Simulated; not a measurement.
Born–Oppenheimer molecular dynamics of CH₅AlF₂ (9 atoms, charge 0, multiplicity 1). It starts at the highest image of a converged band, a first-order saddle point between two minima.

Level of theory: RKS r2SCAN/def2-SVP.

- ensemble: NVE (velocity Verlet)
- time step: 0.5 fs
- steps asked: 200
- starting velocities drawn for: 300 K
- seed: 7030

Frames 2.5 fs apart, positions in Å, forces in eV/Å.

Velocities at 15 fs (Å/ps):

```
Al 0.42 1.19 -5.31
C -0.67 -2.46 3.95
H -0.98 -2.71 3.59
H -10.50 1.74 12.73
H -12.53 -14.21 -8.50
F 2.56 -2.02 0.63
F -1.63 -1.33 3.54
H -1.91 14.50 -25.24
H 5.17 61.19 34.10
```

```xyz
9
Properties=species:S:1:pos:R:3:forces:R:3 time_fs=15 energy_less_start_eV=-0.152 T=468
Al -0.058 -0.303 0.107 -0.13 -1.92 -1.65
C -0.071 -0.090 2.254 0.02 0.75 1.23
H -1.104 -0.003 2.641 0.14 -0.14 -0.30
H 0.527 -0.580 3.047 0.10 0.57 0.11
H 0.329 0.971 2.106 -0.04 -1.25 -0.19
F 1.455 0.032 -0.578 -0.92 0.59 0.48
F -1.599 0.117 -0.486 1.19 0.28 0.56
H 0.019 -1.972 0.443 -0.13 0.53 -0.50
H 0.051 -1.083 1.603 -0.23 0.60 0.26
9
Properties=species:S:1:pos:R:3:forces:R:3 time_fs=17.5 energy_less_start_eV=-0.197 T=518
Al -0.057 -0.303 0.091 -0.13 -2.22 -2.12
C -0.073 -0.093 2.269 -0.84 2.28 3.68
H -1.103 -0.014 2.640 -0.10 -0.12 -0.29
H 0.506 -0.558 3.084 0.24 0.62 0.28
H 0.302 0.908 2.078 0.56 0.27 -0.39
F 1.460 0.028 -0.576 -0.76 0.84 0.47
F -1.601 0.115 -0.477 1.01 0.53 0.53
H 0.010 -1.921 0.364 -0.15 0.27 -0.45
H 0.059 -0.934 1.682 0.17 -2.46 -1.71
9
Properties=species:S:1:pos:R:3:forces:R:3 time_fs=20 energy_less_start_eV=-0.390 T=730
Al -0.056 -0.307 0.071 -0.13 -1.49 -2.17
C -0.079 -0.086 2.300 -0.49 0.48 2.60
H -1.110 -0.031 2.623 -0.58 0.08 -0.10
H 0.498 -0.499 3.136 0.28 0.47 0.27
H 0.306 0.861 2.027 0.73 1.40 -0.41
F 1.463 0.027 -0.572 -0.57 0.97 0.40
F -1.600 0.114 -0.465 0.76 0.70 0.45
H -0.008 -1.858 0.259 -0.12 -0.58 -0.15
H 0.075 -0.913 1.674 0.12 -2.01 -0.89
9
Properties=species:S:1:pos:R:3:forces:R:3 time_fs=22.5 energy_less_start_eV=-0.539 T=895
Al -0.056 -0.314 0.047 -0.08 -0.72 -1.79
C -0.087 -0.077 2.344 0.82 -0.90 -0.99
H -1.147 -0.044 2.599 -0.21 0.27 -0.07
H 0.505 -0.413 3.204 0.12 0.28 0.08
H 0.347 0.881 1.956 -0.32 -0.29 0.34
F 1.464 0.029 -0.567 -0.33 1.02 0.30
F -1.597 0.115 -0.452 0.45 0.82 0.33
H -0.032 -1.829 0.145 -0.07 -1.30 0.09
H 0.097 -1.004 1.620 -0.36 0.82 1.70
9
Properties=species:S:1:pos:R:3:forces:R:3 time_fs=25 energy_less_start_eV=-0.528 T=884
Al -0.056 -0.324 0.018 0.05 -1.39 -1.17
C -0.092 -0.071 2.384 0.77 -0.75 -2.01
H -1.193 -0.042 2.571 0.73 0.33 -0.02
H 0.519 -0.309 3.276 -0.25 0.17 -0.21
H 0.372 0.889 1.903 -0.91 -1.19 0.80
F 1.464 0.033 -0.561 -0.08 1.06 0.21
F -1.592 0.118 -0.439 0.10 0.96 0.24
H -0.061 -1.871 0.036 -0.04 -0.77 0.20
H 0.100 -1.056 1.656 -0.36 1.57 1.96
9
Properties=species:S:1:pos:R:3:forces:R:3 time_fs=27.5 energy_less_start_eV=-0.852 T=1240
Al -0.056 -0.336 -0.013 0.09 -2.65 -0.83
C -0.093 -0.070 2.414 0.19 -0.36 -0.95
H -1.201 -0.020 2.543 0.72 0.33 0.26
H 0.518 -0.195 3.336 -0.51 0.05 -0.31
H 0.347 0.834 1.894 -0.49 -0.40 0.34
F 1.463 0.042 -0.554 0.13 1.09 0.17
F -1.587 0.125 -0.424 -0.20 1.09 0.18
H -0.092 -1.956 -0.061 0.01 0.34 0.31
H 0.082 -1.021 1.804 0.05 0.53 0.82
9
Properties=species:S:1:pos:R:3:forces:R:3 time_fs=30 energy_less_start_eV=-0.778 T=1161
Al -0.055 -0.354 -0.047 0.05 -3.24 -0.63
C -0.093 -0.069 2.441 -0.66 1.64 1.72
H -1.171 0.021 2.530 -0.35 0.28 0.52
H 0.489 -0.078 3.380 -0.42 0.01 -0.03
H 0.296 0.760 1.900 0.57 1.27 -0.91
F 1.463 0.053 -0.547 0.26 1.05 0.15
F -1.583 0.135 -0.409 -0.36 1.13 0.15
H -0.123 -2.023 -0.139 0.09 0.97 0.43
H 0.071 -0.972 1.993 0.81 -3.10 -1.40
9
Properties=species:S:1:pos:R:3:forces:R:3 time_fs=32.5 energy_less_start_eV=-1.029 T=1434
Al -0.055 -0.380 -0.081 -0.03 -3.05 -0.44
C -0.095 -0.061 2.474 0.00 -0.08 0.10
H -1.158 0.078 2.547 -0.81 0.04 0.43
H 0.436 0.040 3.422 -0.05 0.07 0.28
H 0.274 0.749 1.861 0.59 0.51 -0.68
F 1.464 0.069 -0.539 0.27 0.96 0.12
F -1.579 0.149 -0.393 -0.35 1.09 0.14
H -0.148 -2.035 -0.193 0.15 0.90 0.42
H 0.099 -1.069 2.119 0.23 -0.46 -0.37
9
Properties=species:S:1:pos:R:3:forces:R:3 time_fs=35 energy_less_start_eV=-0.999 T=1404
Al -0.054 -0.412 -0.117 -0.13 -2.02 -0.29
C -0.098 -0.054 2.508 0.21 -0.87 -1.27
H -1.186 0.137 2.589 0.23 -0.40 0.03
H 0.379 0.162 3.477 0.10 -0.05 -0.14
H 0.285 0.764 1.786 -0.04 -1.16 0.69
F 1.465 0.087 -0.531 0.15 0.83 0.11
F -1.577 0.166 -0.377 -0.16 0.96 0.13
H -0.165 -1.997 -0.222 0.16 0.16 0.33
H 0.142 -1.197 2.219 -0.52 2.55 0.41
9
Properties=species:S:1:pos:R:3:forces:R:3 time_fs=37.5 energy_less_start_eV=-1.033 T=1442
Al -0.054 -0.448 -0.153 -0.20 -0.31 -0.25
C -0.100 -0.050 2.537 -0.13 0.07 -0.49
H -1.203 0.172 2.632 0.79 -0.66 -0.30
H 0.327 0.279 3.522 0.12 -0.36 -0.79
H 0.295 0.717 1.747 -0.19 -1.28 1.08
F 1.467 0.107 -0.523 -0.13 0.62 0.14
F -1.575 0.187 -0.360 0.20 0.72 0.11
H -0.172 -1.952 -0.231 0.11 -1.05 0.24
H 0.156 -1.188 2.339 -0.56 2.24 0.26
9
Properties=species:S:1:pos:R:3:forces:R:3 time_fs=40 energy_less_start_eV=-1.199 T=1622
Al -0.054 -0.486 -0.190 -0.27 0.74 -0.27
C -0.103 -0.046 2.563 -0.84 2.59 1.05
H -1.180 0.170 2.659 -0.03 -0.49 -0.41
H 0.283 0.377 3.524 0.32 -0.38 -0.63
H 0.297 0.601 1.766 0.30 0.01 -0.05
F 1.468 0.130 -0.514 -0.51 0.34 0.19
F -1.573 0.209 -0.343 0.64 0.38 0.09
H -0.172 -1.966 -0.225 0.07 -1.45 0.20
H 0.142 -1.063 2.473 0.30 -1.75 -0.16
9
Properties=species:S:1:pos:R:3:forces:R:3 time_fs=42.5 energy_less_start_eV=-1.203 T=1630
Al -0.055 -0.522 -0.228 -0.37 0.39 -0.18
C -0.110 -0.029 2.594 -0.66 1.55 1.22
H -1.161 0.140 2.661 -1.23 -0.10 -0.41
H 0.259 0.454 3.493 0.63 0.12 0.32
H 0.319 0.485 1.779 0.82 1.00 -1.37
F 1.468 0.154 -0.504 -0.90 0.02 0.20
F -1.568 0.233 -0.326 1.06 -0.01 0.03
H -0.168 -2.059 -0.208 0.12 -0.39 0.12
H 0.143 -1.030 2.602 0.54 -2.59 0.06
```

Of the whole run (100 fs, mean temperature of the second half 1151 K): The conserved energy stayed within 0.29 meV per atom of its start (net change -0.24 meV per atom), so the integration is sound. The kinetic energy rose, since the run started high on the potential surface and went downhill. It ends in pieces (AlF2H + CH4), so much of that is their flight and rotation, not heat. A run of 0.1 ps of so small a system gives no equilibrium averages. The orbitals stay closed-shell, which can raise the energy where a bond breaks towards radicals; this wasn't checked here.

Time of the run: 7.5 min on 2 threads of Arm Neoverse V1, with other jobs on the host, peak memory 0.14 GiB.
